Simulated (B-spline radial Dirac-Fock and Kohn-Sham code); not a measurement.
# Radiative decay of the L3 hole in Db⁺

System: the Db⁺ ion, configuration [Rn] 5f14 6d2 7s2 (predicted ground configuration).

The run's input, task.json:

```json
{"items": [{
  "Z": 105,
  "q": 1,
  "cfg": [[1, 0, 2], [2, 0, 2], [2, 1, 6], [3, 0, 2], [3, 1, 6], [3, 2, 10], [4, 0, 2], [4, 1, 6], [4, 2, 10], [4, 3, 14], [5, 0, 2], [5, 1, 6], [5, 2, 10], [5, 3, 14], [6, 0, 2], [6, 1, 6], [6, 2, 2], [7, 0, 2]],
  "A": 268,
  "rrms": 5.9599,
  "do": ["binding", "quiet", "decay"],
  "holes": ["K", "L1", "L2", "L3", "M1", "M2", "M3", "M4", "M5", "N1", "N2", "N3", "N4", "N5", "N6", "N7"]
}]}
```

Launch: `python xray_run.py task.json out`

Model: independent-particle radiative and Coulomb Auger rates from relativistic LDA hole-state orbitals, with Dirac-Fock energies. Program: a radial B-spline solver.

```
        line  multipole  energy (eV)  width (meV)  share (%)
  Lℓ (L3-M1)         E1      14934.6          361       5.46
       L3-M2         E2      15403.4         4.88     0.0737
       L3-M3         E2      17197.0         4.60     0.0695
 Lα2 (L3-M4)         E1      17910.3          490       7.41
 Lα1 (L3-M5)         E1      18237.2         4290       64.9
 Lβ6 (L3-N1)         E1      21035.1         93.9       1.42
       L3-N3         E2      21757.6         1.32     0.0199
Lβ15 (L3-N4)         E1      22100.9          103       1.56
 Lβ2 (L3-N5)         E1      22187.1          967       14.6
       L3-N6         E2      22640.1         2.15     0.0325
       L3-N7         E2      22664.0         11.6      0.176
 Lβ7 (L3-O1)         E1      22817.4         26.6      0.403
       L3-O4         E1      23186.2         23.2      0.351
 Lβ5 (L3-O5)         E1      23205.9          217       3.28
       L3-P1         E1      23303.1         5.70     0.0861
       L3-O7         E2      23370.1         2.00     0.0302
       L3-P5         E1      23392.8         3.70     0.0559
```

The listed lines hold 99.9 % of the radiative rate. The radiative width is 6.62 eV in the length form and 6.72 eV in the velocity form; the two differ because the transition energies are not eigenvalue differences of the potential that gave the orbitals.

Values without a named source are computed, but for edge energies of neutral atoms, which are taken from tables.
